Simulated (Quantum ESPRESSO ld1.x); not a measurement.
ld1.x (Quantum ESPRESSO 7.5) input

```
 &input
    atom='Am',
    iswitch=1,
    rel=1,
    lsd=1,
    dft='SLA-VWN',
    config='[Kr] 4d8 5s0 5p0',
    verbosity='high',
    prefix='ld1',
    max_out_wfc=37,
    file_charge='ld1.rho',
 /
```

Command: `OMP_NUM_THREADS=1 ld1.x < ld1.in > ld1.out`

Standard output:

```
     Program LD1 v.7.5 starts

     --------------------------- All-electron run ----------------------------

     scalar relativistic calculation

     atomic number is 95.00
     dft =SLA-VWN   lsd =1 sic =0 latt =0  beta=0.20 tr2=1.0E-14
     Exchange-correlation= SLA-VWN
                           (   1   2   0   0   0   0   0)
     mesh =2145 r(mesh) =  99.29777 a.u. xmin = -8.00 dx = 0.00800
     1 Ry =  13.60569312 eV, c = 137.03599908

     n l     nl                  e(Ry)          e(Ha)          e(eV)
     1 0     1S 1( 1.00)   -9416.974864035   -4708.487432018-128124.4701470
     2 0     2S 1( 1.00)   -1934.925749347    -967.462874673 -26326.0059614
     2 1     2P 1( 3.00)   -1621.360826951    -810.680413475 -22059.7378531
     3 0     3S 1( 1.00)    -629.778365445    -314.889182723  -8568.5711758
     3 1     3P 1( 3.00)    -542.970015450    -271.485007725  -7387.4834052
     4 0     4S 1( 1.00)    -280.859786713    -140.429893357  -3821.2920686
     4 1     4P 1( 3.00)    -249.728507876    -124.864253938  -3397.7294422
     3 2     3D 1( 5.00)    -473.118928510    -236.559464255  -6437.1109520
     4 2     4D 1( 5.00)    -222.173875657    -111.086937828  -3022.8295721
     5 0     5S 1( 0.00)    -157.237885209     -78.618942605  -2139.3304135
     5 1     5P 1( 0.00)    -143.449143519     -71.724571760  -1951.7250255
     1 0     1S 2( 1.00)   -9416.964537706   -4708.482268853-128124.3296501
     2 0     2S 2( 1.00)   -1934.711874427    -967.355937214 -26323.0960449
     2 1     2P 2( 3.00)   -1621.170105174    -810.585052587 -22057.1429512
     3 0     3S 2( 1.00)    -629.634059019    -314.817029509  -8566.6077868
     3 1     3P 2( 3.00)    -542.815275822    -271.407637911  -7385.3780653
     4 0     4S 2( 1.00)    -280.409545157    -140.204772578  -3815.1662202
     4 1     4P 2( 3.00)    -249.288458378    -124.644229189  -3391.7422638
     3 2     3D 2( 5.00)    -472.920836162    -236.460418081  -6434.4157683
     4 2     4D 2( 3.00)    -221.730127611    -110.865063806  -3016.7920724
     5 0     5S 2( 0.00)    -157.017357505     -78.508678753  -2136.3299812
     5 1     5P 2( 0.00)    -143.251900231     -71.625950115  -1949.0413938

     final scf error:  5.2E-15 reached in  23 iterations

     Etot =  -57079.538652 Ry,  -28539.769326 Ha, -776606.686505 eV
     Total magnetization:    2.00 Bohr mag.

     Ekin =   68886.577361 Ry,   34443.288681 Ha,  937249.631873 eV
     Encl = -137025.098713 Ry,  -68512.549356 Ha,-1864321.443233 eV
     Eh   =   11816.623072 Ry,    5908.311536 Ha,  160773.347266 eV
     Exc  =    -757.640373 Ry,    -378.820186 Ha,  -10308.222411 eV

     normalization and overlap integrals

     s(1S/1S) =  1.000000  <r> =   0.0130  <r2> =    0.0002  r(max) =   0.0076
     s(1S/2S) = -0.058811
     s(1S/3S) = -0.025833
     s(1S/4S) = -0.014195
     s(1S/5S) = -0.009044
     s(2S/2S) =  1.000000  <r> =   0.0545  <r2> =    0.0035  r(max) =   0.0459
     s(2S/3S) = -0.017127
     s(2S/4S) = -0.008916
     s(2S/5S) = -0.005587
     s(2P/2P) =  1.000000  <r> =   0.0513  <r2> =    0.0032  r(max) =   0.0397
     s(2P/3P) = -0.012788
     s(2P/4P) = -0.006489
     s(2P/5P) = -0.004078
     s(3S/3S) =  1.000000  <r> =   0.1398  <r2> =    0.0224  r(max) =   0.1298
     s(3S/4S) = -0.006690
     s(3S/5S) = -0.003963
     s(3P/3P) =  1.000000  <r> =   0.1444  <r2> =    0.0242  r(max) =   0.1329
     s(3P/4P) = -0.005587
     s(3P/5P) = -0.003304
     s(4S/4S) =  1.000000  <r> =   0.2846  <r2> =    0.0912  r(max) =   0.2775
     s(4S/5S) = -0.003166
     s(4P/4P) =  1.000000  <r> =   0.3009  <r2> =    0.1026  r(max) =   0.2959
     s(4P/5P) = -0.002771
     s(3D/3D) =  1.000000  <r> =   0.1312  <r2> =    0.0200  r(max) =   0.1088
     s(3D/4D) = -0.004205
     s(4D/4D) =  1.000000  <r> =   0.3003  <r2> =    0.1032  r(max) =   0.2912
     s(5S/5S) =  1.000000  <r> =   0.4945  <r2> =    0.2733  r(max) =   0.5057
     s(5P/5P) =  1.000000  <r> =   0.5230  <r2> =    0.3068  r(max) =   0.5391
     s(1S/1S) =  1.000000  <r> =   0.0130  <r2> =    0.0002  r(max) =   0.0076
     s(1S/2S) = -0.058814
     s(1S/3S) = -0.025834
     s(1S/4S) = -0.014193
     s(1S/5S) = -0.009033
     s(2S/2S) =  1.000000  <r> =   0.0545  <r2> =    0.0035  r(max) =   0.0459
     s(2S/3S) = -0.017128
     s(2S/4S) = -0.008915
     s(2S/5S) = -0.005580
     s(2P/2P) =  1.000000  <r> =   0.0513  <r2> =    0.0032  r(max) =   0.0397
     s(2P/3P) = -0.012790
     s(2P/4P) = -0.006486
     s(2P/5P) = -0.004073
     s(3S/3S) =  1.000000  <r> =   0.1398  <r2> =    0.0224  r(max) =   0.1298
     s(3S/4S) = -0.006690
     s(3S/5S) = -0.003959
     s(3P/3P) =  1.000000  <r> =   0.1443  <r2> =    0.0242  r(max) =   0.1329
     s(3P/4P) = -0.005585
     s(3P/5P) = -0.003300
     s(4S/4S) =  1.000000  <r> =   0.2847  <r2> =    0.0912  r(max) =   0.2775
     s(4S/5S) = -0.003163
     s(4P/4P) =  1.000000  <r> =   0.3010  <r2> =    0.1026  r(max) =   0.2959
     s(4P/5P) = -0.002767
     s(3D/3D) =  1.000000  <r> =   0.1312  <r2> =    0.0200  r(max) =   0.1088
     s(3D/4D) = -0.004203
     s(4D/4D) =  1.000000  <r> =   0.3004  <r2> =    0.1033  r(max) =   0.2912
     s(5S/5S) =  1.000000  <r> =   0.4950  <r2> =    0.2738  r(max) =   0.5057
     s(5P/5P) =  1.000000  <r> =   0.5235  <r2> =    0.3074  r(max) =   0.5391

     ------------------------ End of All-electron run ------------------------
```

Run on one thread of a shared host, so times are rough (Intel(R) Xeon(R) Processor @ 2.60GHz): 0.84 s of CPU time, 0.93 s wall, 23 iterations on 2145 mesh points.
